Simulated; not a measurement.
A nudged elastic band was laid between two geometries of CH9AlSSi2 (14 atoms, charge 0, multiplicity 1).

Theory: RKS BLYP-D4/def2-SVP.

```json
{"movable images": "5", "climbing image": "yes", "spring": "5.0 eV/Å²", "optimiser": "quadratic models (default)", "start path": "IDPP", "force threshold": "0.05 eV/Å", "iteration limit": "60", "end points": "relaxed"}
```

Image 0:

```xyz
14
Properties=species:S:1:pos:R:3
C -1.426 -0.620 1.707
Al 0.451 -0.315 1.170
Si 1.067 -1.338 -1.011
S -0.202 -0.102 -2.396
Si 0.160 1.722 -1.336
H -1.513 -1.591 2.243
H -1.802 0.165 2.396
H -2.104 -0.671 0.831
H 1.559 0.250 2.174
H 2.489 -1.271 -1.507
H 0.589 -2.738 -1.286
H 1.529 2.303 -1.509
H -0.890 2.748 -1.623
H 0.079 1.430 0.176
```

Image 6:

```xyz
14
Properties=species:S:1:pos:R:3
C -2.098 -1.361 1.347
Al -0.369 -0.449 1.094
Si 1.117 -1.306 -0.648
S -0.289 0.495 -1.240
Si 1.135 2.155 -1.054
H -2.046 -2.086 2.187
H -2.900 -0.632 1.589
H -2.412 -1.922 0.443
H 0.281 0.619 2.081
H 2.490 -0.784 -0.989
H 0.779 -2.325 -1.705
H 1.932 2.226 -2.319
H 0.328 3.402 -0.873
H 2.041 1.938 0.116
```

Question: Which bonds break or form, and what moves?

Answer: Bonds formed: Al2–S4. The dihedral H9–Al2–Si3–H11 goes from 124 to 179°.

Question: What energy profile does the band end with?

Answer: The run converged. The highest image is number 3 of 0 to 6, 0.142 eV above the first end and 0.213 eV above the last; the last end lies 0.070 eV below the first. A vibrational analysis at the climbing image gives one clearly imaginary mode, 58i cm⁻¹: a first-order saddle point.

```csv
image,path coordinate (Å),energy (eV),Al2–S4 (Å),dihedral H9–Al2–Si3–H11 (°)
0,0.00,0.000,3.63,124
1,0.84,0.060,3.66,124
2,1.69,0.125,3.68,129
3,2.53,0.142,3.58,139
4,3.42,0.096,3.02,160
5,4.31,-0.048,2.55,177
6,5.21,-0.070,2.52,179
```

Question: What is the geometry of the highest image?

Answer: 
```xyz
14
Properties=species:S:1:pos:R:3:forces:R:3
C -1.794 -1.248 1.680 0.00 -0.01 0.01
Al 0.083 -0.734 1.376 0.00 0.00 -0.01
Si 1.004 -1.103 -0.877 0.00 -0.01 0.02
S -0.263 0.324 -2.030 0.01 0.00 0.00
Si 0.698 2.177 -1.430 0.00 0.00 0.00
H -1.849 -2.077 2.420 -0.01 0.00 -0.01
H -2.371 -0.404 2.117 0.00 0.00 0.00
H -2.314 -1.579 0.759 0.00 0.00 0.00
H 0.923 -0.009 2.527 0.00 0.00 0.00
H 2.454 -0.797 -1.151 0.00 0.00 -0.01
H 0.699 -2.434 -1.509 0.00 0.00 0.00
H 2.071 2.317 -2.018 0.00 0.00 0.00
H -0.177 3.295 -1.904 0.00 0.00 0.00
H 0.823 2.242 0.068 0.00 0.00 0.00
```

Question: What are the harmonic wavenumbers there?

Answer: 58i, 37, 46, 56, 111, 118, 133, 351, 365, 393, 431, 482, 538, 597, 613, 620, 632, 678, 711, 760, 899, 907, 913, 940, 1176, 1382, 1389, 1853, 2107, 2123, 2131, 2157, 2181, 2932, 3003, 3040 cm⁻¹.

The band took 12 iterations and of the order of 4 core-minutes.

Run time: 2 min on 2 threads of Intel(R) Xeon(R) Platinum 8488C (Sapphire Rapids), with other jobs on the host, peak memory 0.21 GiB.
